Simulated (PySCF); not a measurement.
**Substituent chemical shifts**

Parent skeleton `[CH3:1][CH2:2][C:3](=[O:4])[NH:5][CH3:6]`; one hydrogen on atom 1 is replaced by X. Hydrogens on one atom are averaged.

PySCF calculation with structure optimised with GFN2-xTB and σ from GIAO-PBE0/pcSseg-1; single conformer, isolated molecule, non-relativistic, one averaged value for each set of equivalent atoms.

Shifts are taken against calculated references (same method and geometry level): $^{13}$C (σ = 186.93 ppm), $^{1}$H (σ = 31.72 ppm) against TMS; H2O for $^{17}$O (σ = 336.08 ppm); NH3 for $^{15}$N (σ = 267.73 ppm).

Parent (X = H): C1 10.4, C2 30.7, C3 172.2, O4 396.8, N5 118.8, C6 26.2, H(C1) 1.14, H(C2) 2.01, H(C6) 3.14 ppm. Effects are Δδ = δ(X) − δ(H), positive for deshielding.

**Question.** Order these by the shift of C1, most shielded first.
A. X = isopropenyl
B. X = CHF2
C. X = OiPr

**Answer.** B (+22.8 ppm), A (+26.6 ppm), C (+59.5 ppm).

**Question.** Order these by the shift of H(C1), most shielded first.
A. X = isopropenyl
B. X = OiPr
C. X = CHF2

**Answer.** C (+0.89 ppm), A (+1.24 ppm), B (+2.53 ppm).

Unscaled 17O shifts of doubly bonded oxygen tend to come out too high, by tens of ppm or more. Experimental scales use liquid or dissolved standards, which lie at an offset from isolated H2O (liquid H2O: subtract about 36 ppm) and NH3 (liquid NH3: subtract about 20 ppm).

Cost: 4 timed runs behind this (PBE0/pcSseg-1 NMR shielding; inputs of 15 to 25 atoms) needed 16 to 71 s of wall time each, on one thread of Arm Neoverse V1 (where recorded). Some hosts were shared, so the times are rough.
